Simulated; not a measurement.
The numbers below are computed, except where a source is named.
Species: Th2+. Configuration: [Rn] 5f1 6d1.

Code: a radial shooting solver on a logarithmic mesh with Libxc functionals. Model: Dirac Kohn-Sham, PBEsol, spin-unpolarised, spherical densities, point nucleus; open shells fill j = l - 1/2 first.

Energy parts (eV):
total: -721897.62
kinetic: 875564.59
electron-nucleus: -1854574.77
Hartree: 269433.33
exchange-correlation: -12320.77

Orbitals (lengths in bohr, moments of r in powers of bohr; <r^-3> diverges for s and p1/2):
orbital  occ.  eigenvalue (eV)  <r^-3>   <1/r>      <r>  small-component weight
1s1/2       2        -109789.9       -   118.3  0.01409                1.21e-01
2s1/2       2        -20342.65       -   29.75  0.05843                2.84e-02
2p1/2       2        -19599.02       -   29.64  0.04746                2.85e-02
2p3/2       4        -16165.86   32610   22.21  0.05742                2.43e-02
3s1/2       2        -5102.790       -   10.84   0.1521                9.72e-03
3p1/2       2        -4765.857       -   10.73   0.1430                9.67e-03
3p3/2       4        -3979.545    8009   8.773   0.1610                8.43e-03
3d3/2       4        -3443.010    1422   8.677   0.1390                8.33e-03
3d5/2       6        -3281.701    1108   8.274   0.1444                8.01e-03
4s1/2       2        -1288.215       -   4.639   0.3315                3.49e-03
4p1/2       2        -1137.699       -   4.525   0.3304                3.39e-03
4p3/2       4        -934.9644    2084   3.849   0.3665                2.91e-03
4d3/2       4        -694.3413   345.1   3.667   0.3644                2.71e-03
4d5/2       6        -656.8635   261.9   3.525   0.3754                2.59e-03
4f5/2       6        -341.1202   63.47   3.248   0.3677                2.25e-03
4f7/2       8        -331.5668   59.56   3.194   0.3732                2.20e-03
5s1/2       2        -289.9359       -   2.038   0.6982                1.09e-03
5p1/2       2        -232.6959       -   1.924   0.7292                9.99e-04
5p3/2       4        -186.2355   475.5   1.676   0.8090                8.39e-04
5d3/2       4        -102.8319   63.65   1.448   0.9171                6.52e-04
5d5/2       6         -96.0428   47.63   1.396   0.9462                6.17e-04
5f5/2       1         -13.7474   4.241  0.8207    1.641                2.33e-04
5f7/2       0         -13.1507   3.852  0.7984    1.688                2.22e-04
6s1/2       2         -55.5568       -  0.8537    1.553                2.60e-04
6p1/2       2         -39.4067       -  0.7529    1.741                2.06e-04
6p3/2       4         -31.8722   74.75  0.6542    1.966                1.62e-04
6d3/2       1         -13.9578   5.723  0.4507    2.809                7.74e-05
6d5/2       0         -13.3559   4.217  0.4338    2.911                7.21e-05

The highest occupied level is 5f5/2 at -13.747 eV. Summed over all electrons, <r^2> = 62.49 bohr^2, which gives a Langevin (diamagnetic) susceptibility term of -49.5 x 10^-6 cm^3/mol. The density falls to 0.001 e/bohr^3 at r = 4.12 bohr.

Time and hardware: the run behind this needed 0.25 s of wall time on one thread (processor not recorded).
